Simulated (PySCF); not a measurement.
hydrogen atom (H), doublet.

Here is a job for PySCF.
```python
from pyscf import gto, scf, dft

mol = gto.Mole()
mol.atom = '''
    H     0.000000    0.000000    0.000000
'''
mol.basis = 'def2-svp'
mol.charge = 0
mol.spin = 1
mol.verbose = 4
mol.build()

mf = dft.UKS(mol)
mf.xc = 'lda,vwn'
mf.kernel()
```

Problem. What number of basis functions does SVWN5/def2-SVP (PySCF) give?

Solution. 5

Problem. Estimate the HOMO energy that SVWN5/def2-SVP returns for this input.

Solution. -7.20 eV

Problem. What total energy does SVWN5/def2-SVP give?

Solution. -0.477468 Ha
